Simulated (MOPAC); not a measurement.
Job for MOPAC: PM7 on CH7BO (SMILES BC.O), a point of a bond scan (R = 0.967 Å).

```
PM7 1SCF PRECISE CHARGE=0 THREADS=1
CH7BO

B      0.67230456 1    -0.24457985 1    -0.23167680 1
H      1.31794256 1    -0.97935270 1     0.46836764 1
H      1.32603407 1     0.52453290 1    -0.89494853 1
C     -0.64248602 1    -0.83071409 1    -0.90081973 1
H     -1.27088099 1    -0.07313833 1    -1.38419895 1
H     -1.26912320 1    -1.39563636 1    -0.20494978 1
H     -0.34904936 1    -1.52575781 1    -1.69518252 1
O      0.04800893 1     0.85380800 1     1.02715023 1
H     -0.45284351 1     1.56013533 1     0.59703885 1
H      0.80724234 1     1.26593675 1     1.45997373 1
```

It printed:

```
*******************************************************************************
 **                                                                           **
 **                              MOPAC v23.2.5                                **
 **                                                                           **
 *******************************************************************************
 ** MOPAC's Digital Object Identifier: https://doi.org/10.5281/zenodo.6511958 **
 **                                                                           **
 ** Please cite the open-source release paper for use of this MOPAC version:  **
 ** J. E. Moussa and J. J. P. Stewart (2026)                                  **
 ** MOPAC: An open-source semiempirical molecular orbital program             **
 ** J. Open Source Softw., 11(119), 8025, https://doi.org/10.21105/joss.08025 **
 *******************************************************************************

                              PM7 CALCULATION RESULTS

 *******************************************************************************
 *  PM7        - The PM7 Hamiltonian to be used
 *
 *
 *
 *                 CHARGE ON SYSTEM = 0
 *
 *
 *
 *  PRECISE    - TIGHTER CRITERIA TO BE USED
 *  1SCF       - DO 1 SCF AND THEN STOP
 *  THREADS=1  - MULTI-THREADING NOT USED
 *  T=         - A TIME OF 172800.0 SECONDS REQUESTED
 *  DUMP=N     - RESTART FILE WRITTEN EVERY 7200.0 SECONDS REQUESTED
 *******************************************************************************
PM7 1SCF PRECISE CHARGE=0 THREADS=1
 CH7BO

   ATOM   CHEMICAL          X               Y               Z
  NUMBER   SYMBOL      (ANGSTROMS)     (ANGSTROMS)     (ANGSTROMS)

     1       B          0.67230456  *  -0.24457985  *  -0.23167680  *
     2       H          1.31794256  *  -0.97935270  *   0.46836764  *
     3       H          1.32603407  *   0.52453290  *  -0.89494853  *
     4       C         -0.64248602  *  -0.83071409  *  -0.90081973  *
     5       H         -1.27088099  *  -0.07313833  *  -1.38419895  *
     6       H         -1.26912320  *  -1.39563636  *  -0.20494978  *
     7       H         -0.34904936  *  -1.52575781  *  -1.69518252  *
     8       O          0.04800893  *   0.85380800  *   1.02715023  *
     9       H         -0.45284351  *   1.56013533  *   0.59703885  *
    10       H          0.80724234  *   1.26593675  *   1.45997373  *



          CARTESIAN COORDINATES

    NO.       ATOM           X           Y           Z

     1         B          0.6723     -0.2446     -0.2317
     2         H          1.3179     -0.9794      0.4684
     3         H          1.3260      0.5245     -0.8949
     4         C         -0.6425     -0.8307     -0.9008
     5         H         -1.2709     -0.0731     -1.3842
     6         H         -1.2691     -1.3956     -0.2049
     7         H         -0.3490     -1.5258     -1.6952
     8         O          0.0480      0.8538      1.0272
     9         H         -0.4528      1.5601      0.5970
    10         H          0.8072      1.2659      1.4600

 General Reference for PM7:
 "Optimization of Parameters for Semiempirical Methods VI: More Modifications to the
 NDDO Approximations and Re-optimization of Parameters", J. J. P. Stewart, J. Mol. Mod., 1:32, 19 (2013)
 https://link.springer.com/article/10.1007/s00894-012-1667-x

           Empirical Formula: C H7 O B  =    10 atoms



      MOLECULAR POINT GROUP   :   C1


      RHF CALCULATION, NO. OF DOUBLY OCCUPIED LEVELS = 10


 -------------------------------------------------------------------------------
 PM7 1SCF PRECISE CHARGE=0 THREADS=1
 CH7BO



     1SCF WAS SPECIFIED, SO BFGS WAS NOT USED
     SCF FIELD WAS ACHIEVED


                              PM7 CALCULATION
                                                       MOPAC v23.2.5 Linux




          FINAL HEAT OF FORMATION =        -66.52469 KCAL/MOL =    -278.33929 KJ/MOL


          COSMO AREA              =         95.27 SQUARE ANGSTROMS
          COSMO VOLUME            =         77.30 CUBIC ANGSTROMS

          IONIZATION POTENTIAL    =         10.449818 EV
          HOMO LUMO ENERGIES (EV) =        -10.450  0.485
          NO. OF FILLED LEVELS    =         10
          MOLECULAR WEIGHT        =         45.8757         POINT GROUP:  C1

          MOLECULAR DIMENSIONS (Angstroms)

            Atom       Atom       Distance
            H    10    H     7     4.36870
            H     6    H     3     2.98230
            H     5    H     2     2.92603


          SCF CALCULATIONS        =          1





   ATOM   CHEMICAL          X               Y               Z
  NUMBER   SYMBOL      (ANGSTROMS)     (ANGSTROMS)     (ANGSTROMS)

     1       B          0.67230456  *  -0.24457985  *  -0.23167680  *
     2       H          1.31794256  *  -0.97935270  *   0.46836764  *
     3       H          1.32603407  *   0.52453290  *  -0.89494853  *
     4       C         -0.64248602  *  -0.83071409  *  -0.90081973  *
     5       H         -1.27088099  *  -0.07313833  *  -1.38419895  *
     6       H         -1.26912320  *  -1.39563636  *  -0.20494978  *
     7       H         -0.34904936  *  -1.52575781  *  -1.69518252  *
     8       O          0.04800893  *   0.85380800  *   1.02715023  *
     9       H         -0.45284351  *   1.56013533  *   0.59703885  *
    10       H          0.80724234  *   1.26593675  *   1.45997373  *

                             CARTESIAN COORDINATES

   1    B        0.672304560    -0.244579850    -0.231676800
   2    H        1.317942560    -0.979352700     0.468367640
   3    H        1.326034070     0.524532900    -0.894948530
   4    C       -0.642486020    -0.830714090    -0.900819730
   5    H       -1.270880990    -0.073138330    -1.384198950
   6    H       -1.269123200    -1.395636360    -0.204949780
   7    H       -0.349049360    -1.525757810    -1.695182520
   8    O        0.048008930     0.853808000     1.027150230
   9    H       -0.452843510     1.560135330     0.597038850
  10    H        0.807242340     1.265936750     1.459973730


           Empirical Formula: C H7 O B  =    10 atoms



      MOLECULAR POINT GROUP   :   C1


                  EIGENVALUES
 -31.48541 -23.74860 -19.39416 -16.75636 -15.23711 -13.63720 -13.40412 -12.25550
 -10.92963 -10.44982   0.48495   3.05111   3.68401   4.35987   4.94920   6.38830
   6.53415   7.48990   7.93258


              NET ATOMIC CHARGES AND DIPOLE CONTRIBUTIONS

  ATOM NO.   TYPE          CHARGE      No. of ELECS.   s-Pop       p-Pop
    1          B          -0.190285        3.1903     0.70773     2.48256
    2          H           0.058673        0.9413     0.94133
    3          H           0.036487        0.9635     0.96351
    4          C          -0.559326        4.5593     1.05295     3.50637
    5          H           0.131027        0.8690     0.86897
    6          H           0.143892        0.8561     0.85611
    7          H           0.157352        0.8426     0.84265
    8          O          -0.466679        6.4667     1.77808     4.68860
    9          H           0.345608        0.6544     0.65439
   10          H           0.343251        0.6567     0.65675
 DIPOLE           X         Y         Z       TOTAL
 POINT-CHG.     0.246     2.871     1.409     3.207
 HYBRID        -0.543     0.451     0.122     0.716
 SUM           -0.297     3.322     1.531     3.669


          ATOMIC ORBITAL ELECTRON POPULATIONS

     Atom    s        px        py        pz
    1  B   0.70773   0.92338   0.82266   0.73652
    2  H   0.94133
    3  H   0.96351
    4  C   1.05295   1.15927   1.17411   1.17300
    5  H   0.86897
    6  H   0.85611
    7  H   0.84265
    8  O   1.77808   1.51815   1.48210   1.68834
    9  H   0.65439
   10  H   0.65675

 **********************
 *                    *
 * JOB ENDED NORMALLY *
 *                    *
 **********************




 == MOPAC DONE ==
```

The run finished.

Cost: roughly 0.05 core-seconds.
